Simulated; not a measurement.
# Nudged elastic band run: F2Ge2H6

The input (input.yaml):

```yaml
crystal:
  periodic: [false, false, false]
  atoms:
    - { symbol: Ge, position_ang: [0.492368, -0.397292, 0.209248] }
    - { symbol: Ge, position_ang: [0.427769, -0.268287, 2.651812] }
    - { symbol: H, position_ang: [-0.778984, -1.066268, 3.153825] }
    - { symbol: H, position_ang: [1.721729, -0.874744, 3.203582] }
    - { symbol: H, position_ang: [0.308768, 1.200808, 3.057257] }
    - { symbol: F, position_ang: [1.763134, 0.609424, -0.370115] }
    - { symbol: F, position_ang: [-0.930587, 0.341887, -0.425982] }
    - { symbol: H, position_ang: [0.637544, -1.737453, -0.501939] }
    - { symbol: H, position_ang: [-3.158157, 1.090442, 0.800664] }
    - { symbol: H, position_ang: [-3.725786, 1.218084, 1.270648] }
basis:
  gaussian: { orbitals: def2-SVP }
hamiltonian:
  xc: hf
neb:
  order_check: false
  images: 9
  f_tol: 0.03
  max_iterations: 60
  initial_path: linear
  final_atoms:
    - { symbol: Ge, position_ang: [-0.57620207, 0.14442434, -1.0110872] }
    - { symbol: Ge, position_ang: [-0.15946563, -0.16737085, 3.61085601] }
    - { symbol: H, position_ang: [-0.51809254, -0.5161522, 5.06368989] }
    - { symbol: H, position_ang: [1.09701591, -0.93993861, 3.20251547] }
    - { symbol: H, position_ang: [0.07129528, 1.34172386, 3.49689825] }
    - { symbol: F, position_ang: [0.4059827, 0.49983068, 0.35178085] }
    - { symbol: F, position_ang: [0.29152945, 0.77877347, -2.34442431] }
    - { symbol: H, position_ang: [-0.6455453, -1.36218773, -1.16089936] }
    - { symbol: H, position_ang: [-1.87217388, 0.91802673, -0.87412989] }
    - { symbol: H, position_ang: [-1.33654593, -0.58052869, 2.71380029] }
```

Command:

```bash
$ dft run input.yaml --threads 2 --pin off --max-ram 3072MiB --backend cpu --events-out ev --progress --plain --runs-dir out
```

Output, in part (warnings, iteration lines, the closing report on the highest movable image, with atoms numbered from 0):

```
NEB end point (image 0): max|allowed force component| = 1.965e-2 eV/Å (the criterion of neb.relax_end_points is 1.000e-2)
NEB end point (image 10): max|allowed force component| = 2.932e-2 eV/Å (the criterion of neb.relax_end_points is 1.000e-2)
NEB iter   1: max|band force component| = 5.795e1 eV/Å  barrier→ = 24.8865 eV  barrier← = 25.1815 eV  Δτ_max = 0.2000 Å  (428 SCF iters)
NEB iter   2: max|band force component| = 1.126e1 eV/Å  barrier→ = 10.4536 eV  barrier← = 10.7485 eV  Δτ_max = 0.2000 Å  (330 SCF iters)
NEB iter   3: max|band force component| = 9.602e0 eV/Å  barrier→ = 7.6698 eV  barrier← = 7.9647 eV  Δτ_max = 0.2000 Å  (288 SCF iters)
NEB iter   4: max|band force component| = 1.070e1 eV/Å  barrier→ = 6.2168 eV  barrier← = 6.5118 eV  Δτ_max = 0.1028 Å  (296 SCF iters)
NEB iter   5: max|band force component| = 3.393e0 eV/Å  barrier→ = 5.2981 eV  barrier← = 5.5930 eV  Δτ_max = 0.2000 Å  (291 SCF iters)
NEB iter   6: max|band force component| = 3.158e0 eV/Å  barrier→ = 4.8394 eV  barrier← = 5.1343 eV  Δτ_max = 0.2000 Å  (293 SCF iters)
NEB iter   7: max|band force component| = 1.710e0 eV/Å  barrier→ = 4.0510 eV  barrier← = 4.3460 eV  Δτ_max = 0.1005 Å  (288 SCF iters)
NEB iter   8: max|band force component| = 9.056e-1 eV/Å  barrier→ = 3.8918 eV  barrier← = 4.1867 eV  Δτ_max = 0.1005 Å  (296 SCF iters)
NEB iter   9: max|band force component| = 7.773e-1 eV/Å  barrier→ = 3.5556 eV  barrier← = 3.8505 eV  Δτ_max = 0.2000 Å  (300 SCF iters)
NEB iter  10: max|band force component| = 1.160e0 eV/Å  barrier→ = 3.2589 eV  barrier← = 3.5538 eV  Δτ_max = 0.0999 Å  (292 SCF iters)
NEB iter  11: max|band force component| = 1.513e0 eV/Å  barrier→ = 3.1150 eV  barrier← = 3.4100 eV  CI = image 5  Δτ_max = 0.2000 Å  (296 SCF iters)
NEB iter  12: max|band force component| = 1.188e0 eV/Å  barrier→ = 3.7312 eV  barrier← = 4.0261 eV  CI = image 5  Δτ_max = 0.2000 Å  (294 SCF iters)
NEB iter  13: max|band force component| = 1.173e0 eV/Å  barrier→ = 4.0165 eV  barrier← = 4.3114 eV  CI = image 5  Δτ_max = 0.1013 Å  (298 SCF iters)
NEB iter  14: max|band force component| = 1.233e0 eV/Å  barrier→ = 3.9150 eV  barrier← = 4.2100 eV  CI = image 5  Δτ_max = 0.0992 Å  (297 SCF iters)
NEB iter  15: max|band force component| = 4.849e-1 eV/Å  barrier→ = 3.8638 eV  barrier← = 4.1587 eV  CI = image 5  Δτ_max = 0.0831 Å  (301 SCF iters)
NEB iter  16: max|band force component| = 3.231e-1 eV/Å  barrier→ = 3.8488 eV  barrier← = 4.1437 eV  CI = image 5  Δτ_max = 0.0487 Å  (299 SCF iters)
NEB iter  17: max|band force component| = 3.344e-1 eV/Å  barrier→ = 3.8437 eV  barrier← = 4.1386 eV  CI = image 5  Δτ_max = 0.0242 Å  (296 SCF iters)
NEB iter  18: max|band force component| = 3.132e-1 eV/Å  barrier→ = 3.8393 eV  barrier← = 4.1343 eV  CI = image 5  Δτ_max = 0.0241 Å  (296 SCF iters)
NEB iter  19: max|band force component| = 3.122e-1 eV/Å  barrier→ = 3.8357 eV  barrier← = 4.1306 eV  CI = image 5  Δτ_max = 0.0241 Å  (293 SCF iters)
NEB iter  20: max|band force component| = 2.630e-1 eV/Å  barrier→ = 3.8326 eV  barrier← = 4.1275 eV  CI = image 5  Δτ_max = 0.0383 Å  (293 SCF iters)
NEB iter  21: max|band force component| = 1.287e-1 eV/Å  barrier→ = 3.8286 eV  barrier← = 4.1236 eV  CI = image 5  Δτ_max = 0.0484 Å  (292 SCF iters)
NEB iter  22: max|band force component| = 9.900e-2 eV/Å  barrier→ = 3.8255 eV  barrier← = 4.1204 eV  CI = image 5  Δτ_max = 0.0484 Å  (291 SCF iters)
NEB iter  23: max|band force component| = 8.374e-2 eV/Å  barrier→ = 3.8223 eV  barrier← = 4.1172 eV  CI = image 5  Δτ_max = 0.0242 Å  (294 SCF iters)
NEB iter  24: max|band force component| = 5.360e-2 eV/Å  barrier→ = 3.8202 eV  barrier← = 4.1151 eV  CI = image 5  Δτ_max = 0.0242 Å  (295 SCF iters)
NEB iter  25: max|band force component| = 4.071e-2 eV/Å  barrier→ = 3.8184 eV  barrier← = 4.1133 eV  CI = image 5  Δτ_max = 0.0242 Å  (295 SCF iters)
NEB iter  26: max|band force component| = 4.249e-2 eV/Å  barrier→ = 3.8164 eV  barrier← = 4.1113 eV  CI = image 5  Δτ_max = 0.0242 Å  (296 SCF iters)
NEB iter  27: max|band force component| = 5.307e-2 eV/Å  barrier→ = 3.8144 eV  barrier← = 4.1094 eV  CI = image 5  Δτ_max = 0.0121 Å  (297 SCF iters)
NEB iter  28: max|band force component| = 5.724e-2 eV/Å  barrier→ = 3.8134 eV  barrier← = 4.1083 eV  CI = image 5  Δτ_max = 0.0121 Å  (294 SCF iters)
NEB iter  29: max|band force component| = 6.224e-2 eV/Å  barrier→ = 3.8123 eV  barrier← = 4.1073 eV  CI = image 5  Δτ_max = 0.0121 Å  (295 SCF iters)
NEB iter  30: max|band force component| = 6.717e-2 eV/Å  barrier→ = 3.8113 eV  barrier← = 4.1062 eV  CI = image 5  Δτ_max = 0.0242 Å  (296 SCF iters)
NEB iter  31: max|band force component| = 7.689e-2 eV/Å  barrier→ = 3.8091 eV  barrier← = 4.1040 eV  CI = image 5  Δτ_max = 0.0483 Å  (296 SCF iters)
NEB iter  32: max|band force component| = 9.042e-2 eV/Å  barrier→ = 3.8056 eV  barrier← = 4.1006 eV  CI = image 5  Δτ_max = 0.0483 Å  (293 SCF iters)
NEB iter  33: max|band force component| = 1.054e-1 eV/Å  barrier→ = 3.8016 eV  barrier← = 4.0965 eV  CI = image 5  Δτ_max = 0.0485 Å  (293 SCF iters)
NEB iter  34: max|band force component| = 1.203e-1 eV/Å  barrier→ = 3.7967 eV  barrier← = 4.0916 eV  CI = image 5  Δτ_max = 0.0485 Å  (291 SCF iters)
NEB iter  35: max|band force component| = 1.336e-1 eV/Å  barrier→ = 3.7915 eV  barrier← = 4.0865 eV  CI = image 5  Δτ_max = 0.0485 Å  (292 SCF iters)
NEB iter  36: max|band force component| = 1.430e-1 eV/Å  barrier→ = 3.7862 eV  barrier← = 4.0812 eV  CI = image 5  Δτ_max = 0.0485 Å  (291 SCF iters)
NEB iter  37: max|band force component| = 1.507e-1 eV/Å  barrier→ = 3.7810 eV  barrier← = 4.0759 eV  CI = image 5  Δτ_max = 0.0946 Å  (299 SCF iters)
NEB iter  38: max|band force component| = 1.505e-1 eV/Å  barrier→ = 3.7727 eV  barrier← = 4.0676 eV  CI = image 5  Δτ_max = 0.0663 Å  (293 SCF iters)
NEB iter  39: max|band force component| = 1.534e-1 eV/Å  barrier→ = 3.7662 eV  barrier← = 4.0611 eV  CI = image 5  Δτ_max = 0.0650 Å  (298 SCF iters)
NEB iter  40: max|band force component| = 1.403e-1 eV/Å  barrier→ = 3.7605 eV  barrier← = 4.0554 eV  CI = image 5  Δτ_max = 0.0527 Å  (299 SCF iters)
NEB iter  41: max|band force component| = 1.322e-1 eV/Å  barrier→ = 3.7562 eV  barrier← = 4.0511 eV  CI = image 5  Δτ_max = 0.0456 Å  (298 SCF iters)
NEB iter  42: max|band force component| = 1.178e-1 eV/Å  barrier→ = 3.7532 eV  barrier← = 4.0481 eV  CI = image 5  Δτ_max = 0.0961 Å  (299 SCF iters)
NEB iter  43: max|band force component| = 9.223e-2 eV/Å  barrier→ = 3.7495 eV  barrier← = 4.0444 eV  CI = image 5  Δτ_max = 0.0962 Å  (297 SCF iters)
NEB iter  44: max|band force component| = 5.801e-2 eV/Å  barrier→ = 3.7473 eV  barrier← = 4.0422 eV  CI = image 5  Δτ_max = 0.0953 Å  (296 SCF iters)
NEB iter  45: max|band force component| = 4.017e-2 eV/Å  barrier→ = 3.7467 eV  barrier← = 4.0416 eV  CI = image 5  Δτ_max = 0.0648 Å  (297 SCF iters)
NEB iter  46: max|band force component| = 6.826e-2 eV/Å  barrier→ = 3.7467 eV  barrier← = 4.0417 eV  CI = image 5  Δτ_max = 0.0325 Å  (299 SCF iters)
NEB iter  47: max|band force component| = 2.135e-2 eV/Å  barrier→ = 3.7462 eV  barrier← = 4.0411 eV  CI = image 5  Δτ_max = 0.0000 Å  (789 SCF iters)
Total energy: -118432.56054995 eV, -4352.3163237379 hartree
Atom 0 at    -0.314339    -0.042758     0.032518 Å, force    -0.005004     0.004564     0.005955 eV/Å
Atom 1 at    -0.084787     0.042876     2.789063 Å, force    -0.001223    -0.003546     0.002042 eV/Å
Atom 2 at    -1.229618    -0.409703     3.709716 Å, force     0.001774     0.000988    -0.000736 eV/Å
Atom 3 at     1.119774    -0.880181     2.957824 Å, force    -0.000481     0.000398     0.000939 eV/Å
Atom 4 at     0.263313     1.505910     3.045936 Å, force    -0.000598    -0.002328    -0.002054 eV/Å
Atom 5 at     1.286840     0.629421     0.251086 Å, force     0.001695     0.002785     0.001764 eV/Å
Atom 6 at    -0.873272     1.282398    -0.895942 Å, force     0.000166     0.001057    -0.005212 eV/Å
Atom 7 at    -0.049842    -1.413062    -0.534322 Å, force    -0.000696    -0.005883    -0.004423 eV/Å
Atom 8 at    -2.008875    -0.406878     0.382670 Å, force     0.002347    -0.003282     0.000265 eV/Å
Atom 9 at    -1.351396    -0.191424     1.310451 Å, force     0.002018     0.005245     0.001461 eV/Å
Dipole moment:    -0.222431    -0.530970     0.433843 e Å
```

It converged. Neighbouring images differ by up to 3.1 eV, so the band resolves the path poorly. Another band between the same ends (9 images) ends at a top of the same energy, where a vibrational analysis finds 1 clearly imaginary mode. The orbitals stay closed-shell, which can raise the energy where a bond breaks towards radicals; this wasn't checked here.

Final band (atoms are numbered from 1 in the order of the input):

```csv
image,path coordinate (Å),energy (kJ/mol),Ge1–Ge2 (Å),H9–H10 (Å),Ge1–H9 (Å)
0,0.00,0.0,2.45,0.75,3.99
1,1.06,0.5,2.45,0.75,3.80
2,2.12,1.1,2.45,0.75,3.54
3,3.18,6.0,2.45,0.75,3.02
4,4.24,58.7,2.48,0.75,2.41
5,5.30,361.5,2.77,1.16,1.77
6,6.21,113.3,3.25,1.76,1.54
7,7.12,7.9,3.72,2.02,1.51
8,8.03,-24.1,4.19,2.56,1.51
9,8.94,-27.8,4.39,3.12,1.51
10,9.85,-28.5,4.65,3.93,1.52
```

The run took 14 min on 2 threads of Arm Neoverse V2, on a shared host, peak memory 0.35 GiB.
